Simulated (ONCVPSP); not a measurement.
# Logarithmic derivatives: Au, ONCV

gold (Au), optimised norm-conserving Vanderbilt (ONCV), made with ONCVPSP 4.0.1 (PBEsol, scalar-relativistic). Core [Kr] 4d10 4f14, reference 5s2 5p6 5d9 (charge +2). Waves: 5s: rc 1.25 bohr, ncon 4, nbas 7, qcut 7.5 1/bohr, 2 projectors, debl 3.5 Ha; 5p: rc 1.45 bohr, ncon 4, nbas 7, qcut 8.5 1/bohr, 2 projectors, debl 2.6 Ha; 5d: rc 2.00 bohr, ncon 4, nbas 9, qcut 6.7 1/bohr, 2 projectors, debl 1 Ha; f scattering state at 0.17 Ha: rc 2.10 bohr, ncon 3, nbas 6, qcut 5.5 1/bohr, 2 projectors, debl 3.2 Ha. Local part: polynomial inside 0.95 bohr (lpopt 4, dvloc0 0 Ha). Core correction: Teter function, fcfact 3.25, rcfact 1.55.

In the s channel the program set the typed energies aside and used -4.780, 0.250 Ha. In the p channel the program set the typed energies aside and used -2.989, 0.250 Ha. In the d channel the program set the typed energies aside and used -1.006, 0.250 Ha.

The phase is arctan(r·R′/R) of the radial function R(r), unwrapped; energies in Ha, scanned from -6 to 5 Ha. A pole is an energy at which the radial function vanishes at the test radius. The pseudo phase is shifted by a multiple of π to meet the all-electron one at the reference energy, and phase errors are pseudo minus all-electron; the curves can meet again beyond the range given. Levels narrower than the energy grid can be missing from the lists of poles. Where the grid stepped over a known ghost or core level, its pole and its step of π were put in at the level’s energy.

| channel | radius (bohr) | reference energy (Ha) | poles, all-electron | poles, pseudo | unbroken range about the reference energy with phases within 0.05 rad | phase error 1 Ha above the reference energy (rad) |
| --- | --- | --- | --- | --- | --- | --- |
| s | 1.27 | -4.78 | -3.07 | -3.07 | the whole range | -0.000 |
| p | 1.47 | -2.99 | -1.83 | -1.83 | the whole range | -0.000 |
| d | 2.03 | -1.01 | -0.47 | -0.47, 4.16 | below 4.0 | -0.000 |
| f | 2.14 | 0.17 | -3.78, 1.89 | 1.89 | above -3.8 | +0.001 |

Note: no bound ghost flagged; GHOST(+) flagged for d at 116.3 eV, s at 236.5 eV, f at 362.2 eV.

Phases in the d channel:

```
E (Ha)  all-electron  pseudo
 -5.96         1.387   1.387
 -5.68         1.381   1.381
 -5.40         1.374   1.374
 -5.12         1.366   1.366
 -4.84         1.357   1.357
 -4.56         1.347   1.347
 -4.28         1.335   1.335
 -4.00         1.321   1.321
 -3.72         1.304   1.304
 -3.44         1.284   1.284
 -3.16         1.259   1.259
 -2.88         1.225   1.225
 -2.60         1.179   1.179
 -2.32         1.109   1.109
 -2.04         0.989   0.989
 -1.76         0.740   0.741
 -1.48         0.091   0.091
 -1.20        -0.871  -0.871
 -0.92        -1.310  -1.310
 -0.64        -1.500  -1.500
 -0.36        -1.611  -1.611
 -0.08        -1.694  -1.694
  0.20        -1.771  -1.771
  0.48        -1.857  -1.857
  0.76        -1.968  -1.968
  1.04        -2.139  -2.139
  1.32        -2.445  -2.445
  1.60        -3.005  -3.006
  1.88        -3.659  -3.663
  2.16        -4.062  -4.066
  2.44        -4.272  -4.278
  2.72        -4.394  -4.400
  3.00        -4.472  -4.481
  3.28        -4.527  -4.539
  3.56        -4.569  -4.587
  3.84        -4.601  -4.632
  4.12        -4.628  -4.696
  4.40        -4.651  -5.351
  4.68        -4.671  -7.697
  4.96        -4.690  -7.765
```

Cost: the ONCVPSP run behind this took 6.4 s of wall time on one thread (processor not recorded).
